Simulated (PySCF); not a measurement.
Several orderings of computed values.

All species are isolated and taken at one optimised geometry, non-relativistic unless stated. Electronic properties by PySCF.

The conformers computed, where there is a choice (atom-mapped SMILES and torsion angles):
- `[CH3:1]/[CH:2]=[C:3](/[O:4][CH3:5])[C:6](=[O:7])[F:8]`: C2–C3–O4–C5 0°, C2–C3–C6–O7 0°
- `[CH3:1][O:2][SiH2:3][CH2:4][CH2:5][CH2:6][F:7]`: C1–O2–Si3–C4 -179°, O2–Si3–C4–C5 -177°, Si3–C4–C5–C6 -178°, C4–C5–C6–F7 -178°
- `[CH3:1][C:2](=[S:3])[C:4]1=[C:5][C:6](=[O:7])[CH2:8][S:9]1`: C1–C2–C4–C5 180°
- `[O:1]=[C:2]([O-:3])[c:4]1[n:5][cH:6][cH:7][cH:8][n:9]1`: O1–C2–C4–N5 0°
- `[CH3:1][S:2][C:3]1=[CH:4][CH:5]=[CH:6][CH:7][C@@H:8]1[F:9]`: C1–S2–C3–C4 174°
- `[O:1]=[C:2]1[CH2:3][C:4]([SiH2:5][F:6])[CH2:7]1`: C3–C4–Si5–F6 178°
- `[O:1]=[C:2]1[CH2:3][CH:4]([SiH:5][F:6])[CH2:7]1`: C3–C4–Si5–F6 62°
- `[CH3:1]/[C:2]=[CH:3]\[CH2:4][CH2:5][C:6]([F:7])=[C:8]=[S:9]`: C2–C3–C4–C5 -88°, C3–C4–C5–C6 66°, C4–C5–C6–F7 78°

The conformers of `[SiH3]S[C@@H]1CS[SiH2]S1` and `O=C1CCC[C@@H](F)O1` aren't listed.

Question: Rank by HOMO–LUMO gap, highest first (PBE0/def2-SVPD at GFN2-xTB geometries).
A. `CO/C(=C/C)C(=O)F`
B. `O=C1CCC[C@@H](F)O1`
C. `CO[SiH2]CCCF`
D. `[SiH3]S[C@@H]1CS[SiH2]S1`

Answer: C (8.49 eV), B (7.92 eV), D (6.24 eV), A (5.49 eV).

Question: Rank by static isotropic polarisability, lowest first (PBE0/def2-SVPD at GFN2-xTB geometries).
A. `[SiH3]S[C@@H]1CS[SiH2]S1`
B. `CO[SiH2]CCCF`
C. `F[C@H]1OC(=O)CCC1`
D. `C/C=C(/OC)C(=O)F`

Answer: C (63.1 au), D (70.3 au), B (80.6 au), A (135.8 au).

Q: By how much do the two ends of that ranking differ?

A: By 72.7 au, between `[SiH3]S[C@@H]1CS[SiH2]S1` and `O=C1CCC[C@@H](F)O1`.

Question: Rank by lowest triplet excitation (Tamm–Dancoff), highest first (TDA PBE0/def2-SVPD at GFN2-xTB geometries).
A. `S([SiH3])[C@@H]1CS[SiH2]S1`
B. `O=C1CCC[C@@H](F)O1`
C. `C/C=C(/OC)C(=O)F`
D. `CO[SiH2]CCCF`

Answer: D (6.75 eV), B (5.08 eV), A (4.64 eV), C (3.05 eV).

Q: Give the two extremes of that set in kJ/mol.

A: `C/C=C(/OC)C(=O)F`: 294 kJ/mol; `CO[SiH2]CCCF`: 651 kJ/mol.

Question: Rank by smallest rotational constant, lowest first (GFN2-xTB).
A. `C1(=O)CC([SiH]F)C1` [radical]
B. `CSC1=CC=C[CH][C@@H]1F` [radical]
C. `O=C([O-])c1ncccn1`
D. `CC(=S)C1=[C]C(=O)CS1` [radical]
E. `O=C1C[C]([SiH2]F)C1` [radical]
F. `CS(C)=O`

Answer: D (0.614 GHz), B (0.821 GHz), E (0.936 GHz), C (1.002 GHz), A (1.076 GHz), F (4.154 GHz).

Q: By how much do the two ends of that ranking differ?

A: By 3.540 GHz, between `CS(C)=O` and `CC(=S)C1=[C]C(=O)CS1` [doublet state].

Question: Rank by isotropic g value, lowest first (unrestricted B3LYP/pcH-1, mean-field spin–orbit at GFN2-xTB geometries).
A. `O=C1C[C]([SiH2]F)C1` [radical]
B. `O=C1CC([SiH]F)C1` [radical]
C. `C/[C]=C\CCC(F)=C=S` [radical]
D. `CC(=S)C1=[C]C(=O)CS1` [radical]

Answer: D (1.99923), C (2.00213), B (2.00247), A (2.00266).

Q: Give the two extremes of that set as shifts from the free-electron value 2.002319.

A: `CC(=S)C1=[C]C(=O)CS1` [doublet state]: -3090 ppm; `O=C1C[C]([SiH2]F)C1` [doublet state]: +350 ppm.

Time and hardware: 11 timed runs behind this (inputs of 10 to 18 atoms) took 11 s to 2.8 min of wall time each (median 52 s), on one thread of various AMD EPYC, Arm Neoverse and Intel Xeon processors (where recorded). Some hosts were shared with other jobs.
